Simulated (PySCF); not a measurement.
Input of a run (PBE0-D3(BJ)/def2-SVP geometry optimisation, gas phase, def2 core potentials past Kr (PySCF 2.14.0)), started from GFN2-xTB:
```
{"job": {"xc": "PBE0", "basis": "def2-SVP", "d3": "d3bj", "grid": 1, "maxiter": 30, "shake": 0.03, "kind": "geom"}, "charge": 0, "multiplicity": 1}
Au    -0.010160    -0.008300    -2.563020
N     -0.067880     0.046270    -0.606640
C     -0.835810     0.758650     0.227990
C     -0.339000     0.435580     1.556140
C      0.532110    -0.550470     1.418260
N      0.730910    -0.709440     0.128210
H     -1.466790     1.468520    -0.098950
H     -0.808720     0.848780     2.449830
H      1.082680    -1.054940     2.252470
H      1.381000    -1.363140    -0.280900
F     -0.100290     0.042980    -4.452500
```

Output (energies in Eh, forces in Eh/bohr):
```
step   0  E = -461.20031027  max force = 0.093014
step   1  E = -461.20370570  max force = 0.062386
step   2  E = -461.21939517  max force = 0.021224
step   3  E = -461.22019244  max force = 0.014359
step   4  E = -461.22087532  max force = 0.010681
step   5  E = -461.22122720  max force = 0.003564
step   6  E = -461.22132246  max force = 0.002139
step   7  E = -461.22134769  max force = 0.000487
step   8  E = -461.22134975  max force = 0.000153
optimisation converged
```

Q: Summarise the run.

A: The energy falls by 55.2 kJ/mol over 9 energy and gradient evaluations, the largest force component goes from 0.0930 to 1.5e-04 Eh/bohr, and the atoms move by 0.061 Å rms after alignment. The bond that changes most is C3–H7 (ends: carbon bonded to C, N and H; hydrogen on carbon), which lengthens by 0.083 Å. Bonds longer at the end by more than 0.005 Å: 6 of 11; shorter: 3. Among the angles that change most is C3–C4–H8, from 121.1° to 127.7°. Among the dihedrals that turn most is H7–C3–C4–H8, from 14° to 0°. The energy never rose by more than 1e-6 Eh on the way. The first step brought 16 % of the lowering.

Q: What are the final bond lengths?

A: Au1–N2 2.004 Å, Au1–F11 1.922 Å, N2–C3 1.332 Å, N2–N6 1.334 Å, C3–C4 1.404 Å, C3–H7 1.087 Å, C4–C5 1.383 Å, C4–H8 1.086 Å, C5–N6 1.346 Å, C5–H9 1.087 Å, N6–H10 1.013 Å. Numbering counts from 1 in the input's order; the species is `[F][Au]<-[n]1ccc[nH]1` (Au(pzH)F).

The run used 136 basis functions and 70 SCF cycles in all. On an Intel Xeon 6975P-C with one thread, shared host with 192 logical CPUs at a one-minute load of 51, this took 62 s of wall time and 0.53 GiB of memory at its peak.

No frequency check.
